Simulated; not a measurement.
Reactions of C2H7AlO (`[CH3][Al]([CH3])[OH]`).

Program: an electronic-structure code. Geometries: PBE0-D4/def2-TZVP. ΔE: electronic, gas phase. CCSD(T)/CBS adds triple-zeta CCSD(T) − MP2 to the extrapolated MP2 energy (def2 sets, frozen cores). This one scheme is used for every species. DFT in def2-TZVPP. Open shells (•) are unrestricted, without spin–orbit coupling. Elements past krypton have def2 core potentials. For Ge, In, Sn, Te outer-core shells are correlated without core-valence functions, which leaves a few kJ/mol of doubt a bond. Scalar relativity is left out up to krypton. Each species was taken in one conformer, which may not be the lowest. Close contacts that the SMILES don't draw, and that count in the energies: S···Al 2.52 Å in `[CH3][Al]([CH3])[CH2]S`.

```
                                                                                                 reaction  PBE0-D4 (kJ/mol)  ωB97M-V (kJ/mol)
                                `[CH3][Al]([CH3])[OH]` + `F[C](F)F`• → `[CH2][Al]([CH3])[OH]`• + `FC(F)F`               -24               -32
`[CH3][Al]([CH3])[OH]` + `N#[C][Ge]([F])([Cl])[Cl]` → `[CH3][Al]([CH3])[C]#N` + `[OH][Ge]([F])([Cl])[Cl]`                17                17
                     `[CH3][Al]([CH3])[OH]` + `OB(O)SC(F)(F)F` → `[CH3][Al]([CH3])[S]B(O)O` + `OC(F)(F)F`               -22                -9
                        `[CH3][Al]([CH3])[OH]` + `C[NH][InH][OH]` → `C[N](C)[InH][OH]` + `[CH3][AlH][OH]`                69                71
        `[CH3][Al]([CH3])[OH]` + `F[SiH](F)N[SiH](Cl)Cl` → `[CH3][Al]([OH])[F]` + `C[SiH](F)N[SiH](Cl)Cl`               -50               -48
                    `[CH3][Al]([CH3])[OH]` + `FC[SiH2][SnH3]` → `[CH3][Al]([OH])[CH2]F` + `C[SiH2][SnH3]`                 4                 4
                                     `[CH3][Al]([CH3])[OH]` + `OB(O)S` → `[CH3][Al]([CH3])[S]B(O)O` + H₂O                14                25
                                     `[CH3][Al]([CH3])[OH]` + `B1C[Te]1` → `CC1B[Te]1` + `[CH3][AlH][OH]`                39                42
                                     `[CH3][Al]([CH3])[OH]` + `O=CCS` → `[CH3][Al]([CH3])[CH2]S` + `O=CO`                66                75
                                            `[CH3][Al]([CH3])[OH]` + `BN` → `B[NH][Al]([CH3])[CH3]` + H₂O                58                61
```

Give the CCSD(T)/CBS values in the same order. (Estimate.)

Computed: -37, 19, -10, 68, -49, 4, 19, 38, 84, 56 kJ/mol.

Largest T1 diagnostic: 0.018, for `B1C[Te]1`.

Wall-clock times of runs on species here (3 to 15 atoms): PBE0-D4/def2-TZVPP single point (28 runs), 0.2 to 8 s each on 2 to 4 threads, plus one NVIDIA H100 GPU for 5 of the runs; wB97M-V/def2-TZVPP single point (28 runs), 0.55 to 25 s each on 2 to 4 threads, plus one NVIDIA H100 GPU for 5 of the runs; PBE0-D4/def2-TZVP relaxation (28 runs), 0.8 s to 2 min each on 2 to 4 threads, plus one NVIDIA H100 GPU for 5 of the runs; PBE0-D4/def2-TZVP vibrational analysis (20 runs), 0.8 s to 4.7 min each on 2 to 4 threads, plus one NVIDIA H100 GPU for one of the runs. They ran on various AMD EPYC, Arm Neoverse and Intel Xeon processors (where recorded). Some hosts and some GPUs were shared with other jobs. The program was a development build.
